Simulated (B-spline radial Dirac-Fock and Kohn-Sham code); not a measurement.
## Db¹³⁺: N6-O45O45 lines in intermediate coupling

System: Db¹³⁺ in the configuration [Rn] 5f6 (tabulated as the ground configuration, which this calculation does not bear out).

The computed values come from a radial atomic solver: Dirac-Fock energy differences between relaxed states, corrected for Breit and QED terms. The two-hole levels come from diagonalising the Coulomb interaction among the jj configurations; intensities are independent-particle Coulomb rates. Kinetic energies are from the vacuum level. No correlation. Open outer shells are spectators and are not coupled to the holes.

```csv
kinetic energy (eV),J,leading jj holes (weight),leading LS term (weight),intensity (%)
64.80,0,O4O4 (0.99),¹S0 (0.51),0.3
71.73,2,O4O4 (0.99),³F2 (0.60),20.9
90.34,4,O4O5 (0.99),¹G4 (0.86),50.5
90.89,1,O4O5 (1.00),³P1 (1.00),0.5
92.04,2,O4O5 (0.99),³P2 (0.51),3.2
94.70,3,O4O5 (1.00),³F3 (1.00),10.0
107.5,0,O5O5 (0.99),³P0 (0.51),0.1
113.1,2,O5O5 (1.00),¹D2 (0.49),8.7
115.5,4,O5O5 (0.99),³F4 (0.86),5.8
```

The strongest line, by its leading LS label ¹G4, lies at 90.34 eV. The mean weight of the leading component is 0.99 in jj and 0.70 in LS coupling, so jj labels describe these levels better.
